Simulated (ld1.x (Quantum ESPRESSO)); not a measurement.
# Varying the TM potential for Ac

Base potential:

- Element: Ac
- Generator: ld1.x (Quantum ESPRESSO) 7.5
- Type: norm-conserving Troullier–Martins (Kleinman–Bylander form)
- Functional: PBE
- Relativity: scalar-relativistic
- Frozen core: [Xe] 4f14 5d10 6s2
- Valence charge: 9
- Reference configuration: 5f0 6p6 6d1 7s1 7p0 (charge +1)
- Partial waves: 6p (bound): rc 2.30 bohr; 6d (bound): rc 3.05 bohr; 5f (bound, empty): rc 1.65 bohr; 7s (bound): rc 2.70 bohr
- Local potential: the s channel
- Core correction: none

All-electron outer shells of the reference configuration (PBE, scalar-relativistic, ld1.x):

```tsv
shell	level (eV)	outermost node (bohr)	outermost maximum (bohr)
5d	-85.94	0.45	0.86
6s	-46.37	0.84	1.45
6p	-25.87	0.95	1.75
7s	-8.67	1.89	3.57
6d	-7.45	1.17	2.55
5f	-5.60	0.47	1.25
7p	-5.14	2.36	4.71
```

Cutoffs, loose and tight: the cutoffs (Ry, on a coarse ladder) from which the occupation-weighted sum of valence levels, in a spherical-Bessel basis at the reference potential, stays within 10 and 1 mRy of its value at 400 Ry. They do not see the model core or the augmentation charge, which bear on the density cutoff. Test errors are all-electron minus pseudo excitation energies from the reference, over the configurations 5f0 6p6 6d1 7s2 7p0; 5f0 6p6 6d1 7s0 7p0; 5f0 6p6 6d0 7s0 7p0; 5f0 6p6 6d1 7s1 7p1; 5f0 6p6 6d1 7s0 7p2; 5f1 6p6 6d0 7s2 7p0; 5f0 6p6 6d1 7s1.5 7p0. A dash means not determined; rows that change the core or the reference have their own tests. The largest error is taken over the tests solved by every variant that gives reliable tests at all: 5f0 6p6 6d0 7s0 7p0; 5f0 6p6 6d1 7s0 7p0; 5f0 6p6 6d1 7s0 7p2; 5f0 6p6 6d1 7s1 7p1; 5f0 6p6 6d1 7s1.5 7p0; 5f0 6p6 6d1 7s2 7p0.

For the base: The cutoffs count occupied waves only; the empty 5f level needs 70 Ry at the loose tolerance.

A true bound ghost makes a file unfit for plane-wave use even where its test errors are small: the radial tests pick states by their node count and pass the ghost by. Where a test does run into it, the solver fails or the error is huge.

| change | outcome | cutoff, loose | cutoff, tight | bound ghosts | largest test error (meV) |
| --- | --- | --- | --- | --- | --- |
| base | generated | 30 Ry | 45 Ry | s (extra level of the local part) | -334 |
| core correction a·sin(br)/r model core inside 0.70 bohr | generated | 30 Ry | 45 Ry | s (extra level of the local part) | -374 |
| core correction a·sin(br)/r model core inside 0.98 bohr | generated | 30 Ry | 45 Ry | s (extra level of the local part) | -374 |
| core correction a·sin(br)/r model core inside 1.12 bohr | generated | 30 Ry | 45 Ry | s (extra level of the local part) | -374 |
| core correction a·sin(br)/r model core inside 1.30 bohr | generated | 30 Ry | 45 Ry | s (extra level of the local part) | -373 |
| core correction a·sin(br)/r model core inside 1.56 bohr | generated | 30 Ry | 45 Ry | s (extra level of the local part) | -373 |
| core correction a·sin(br)/r model core inside 1.80 bohr | generated | 30 Ry | 45 Ry | s (extra level of the local part) | -372 |
| core correction a·sin(br)/r model core inside 1.94 bohr | generated | 30 Ry | 45 Ry | s (extra level of the local part) | -371 |

Time and hardware: 8 timed runs behind this needed 5.1 to 7.5 s of wall time each (median 6.4 s), on one thread (processor not recorded).
